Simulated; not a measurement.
A set of 12 reactions (redistribution), with CCSD(T)/CBS values in kJ/mol:

```
                                                                                                 reaction      ΔE
                                `OB(Cl)C[SiH3]` + `[AlH2][O][SiH3]` → `OB([SiH3])Cl` + `[AlH2][O]C[SiH3]`   264.0
                                `[BH2][AlH][SiH3]` + `CN(C)[SiH3]` → `[BH2][AlH][N](C)[SiH3]` + `C[SiH3]`  -163.5
        `[F][Nb]([F])([F])([Cl])[Cl]` + `[Cl][GaH][Br]` → `[F][Nb]([F])([Cl])([Cl])[Cl]` + `[F][GaH][Br]`    53.5
                                                        `COB(N)[SiH3]` + `COBF` → `COB(N)OC` + `FB[SiH3]`    50.6
                                          `BN[SiH2]C=C` + `O[Si](O)(O)S` → `BN[SiH3]` + `C=CS[Si](O)(O)O`    50.0
                          `[BH2][AlH][SiH3]` + `FCN[SiH2][SiH3]` → `BN[SiH2][SiH3]` + `F[CH2][AlH][SiH3]`  -177.5
                                `O[SiH2][AlH][F]` + `F[SiH2][SeH]` → `O[SiH2][SiH2][SeH]` + `[F][AlH][F]`   -66.1
`[CH3][In]([F])[O][SiH3]` + `[CH3][Ga]([CH3])[TeH]` → `[CH3][In]([F])[TeH]` + `[CH3][Ga]([CH3])[O][SiH3]`   -46.7
                                            `[OH][Ga]([F])[Br]` + `ClBBr` → `[OH][Ga]([Cl])[Br]` + `FBBr`   -88.9
                                          `NB(N)Br` + `CO[CH2][AlH][OH]` → `COB(N)N` + `[OH][AlH][CH2]Br`   -77.1
            `F[SiH](F)[SiH](Cl)Cl` + `[SiH3]C[CH2][GeH3]` → `F[SiH](F)[CH2][GeH3]` + `[SiH3]C[SiH](Cl)Cl`  -114.5
                                              `FC(F)=NP` + `F[SiH2][SiH3]` → `F[SiH2]P` + `FC(F)=N[SiH3]`  -102.6
```

Computed with an electronic-structure code on PBE0-D4/def2-TZVP structures; ΔE is electronic, products minus reactants. CCSD(T)/CBS adds triple-zeta CCSD(T) − MP2 to the extrapolated MP2 energy (def2 sets, frozen cores). This one scheme is used for every species. Functionals use def2-TZVPP. B3LYP here is the variant with VWN-RPA as its local correlation; programs differ in this. Elements past krypton have def2 core potentials. For Br, Ga, Ge, In, Nb, Se, Te outer-core shells are correlated without core-valence functions, which leaves a few kJ/mol of doubt a bond. Scalar relativity is left out up to krypton. One conformer a species, not always the lowest. Close contacts that the SMILES don't draw, and that count in the energies: Br···Al 2.72 Å in `[OH][AlH][CH2]Br`.

(1) Give the mean, mean absolute and largest difference (level minus CCSD(T)/CBS, kJ/mol) for: PBE-D4, PBE0-D4, ωB97M-V, B2PLYP, PBE, r2SCAN, B3LYP, HF/def2-TZVPP, MP2/def2-TZVPP, SCS-MP2/def2-TZVPP, CCSD/def2-TZVPP, MP2/def2-QZVPP, MP2/CBS(def2), CCSD/CBS(def2). (Estimate.)

The largest T1 diagnostic in the set is 0.021, for `[F][Nb]([F])([Cl])([Cl])[Cl]` (customary mark 0.02).

CCSD(T)/CBS is a level of theory with its own doubt, and the functionals carry their triple-zeta basis error, so these figures describe this set and don't rank the functionals.

Results:

(1) Computed: 
```csv
level,mean,mean absolute,largest
PBE-D4,3.8,11.5,-32.0
PBE0-D4,2.9,7.4,19.3
ωB97M-V,-0.4,3.1,7.8
B2PLYP,0.2,2.2,-4.9
PBE,4.7,11.8,-32.9
r2SCAN,0.6,3.5,7.2
B3LYP,2.0,6.0,-12.9
HF/def2-TZVPP,2.3,9.5,16.7
MP2/def2-TZVPP,-2.1,6.1,13.9
SCS-MP2/def2-TZVPP,-0.5,3.1,8.9
CCSD/def2-TZVPP,1.2,2.4,4.9
MP2/def2-QZVPP,-2.5,6.5,15.7
MP2/CBS(def2),-2.6,6.5,15.9
CCSD/CBS(def2),0.7,2.0,4.3
```

Wall-clock times of runs on species here (4 to 14 atoms): PBE-D4/def2-TZVPP single point (47 runs), 0.75 to 9.1 s each on 2 to 8 threads, plus one NVIDIA H100 GPU for 3 of the runs; B97M-V/def2-TZVPP single point (39 runs), 2 to 21 s each on 2 to 8 threads, plus one NVIDIA H100 GPU for one of the runs; wB97M-V/def2-TZVPP single point (47 runs), 2.6 to 29 s each on 2 to 8 threads, plus one NVIDIA H100 GPU for 3 of the runs; MP2/def2-QZVPP single point (43 runs), 4.2 to 43 s each on 2 to 8 threads, plus one NVIDIA H100 GPU for 5 of the runs; PBE0-D4/def2-TZVP relaxation (47 runs), 2.9 s to 2 min each on 2 to 8 threads, plus one NVIDIA H100 GPU for 5 of the runs; PBE0-D4/def2-TZVP vibrational analysis (39 runs), 18 s to 5 min each on 2 to 8 threads, plus one NVIDIA H100 GPU for 2 of the runs. They ran on various AMD EPYC, Arm Neoverse and Intel Xeon processors (where recorded). Some hosts and some GPUs were shared, and the program was a development build.
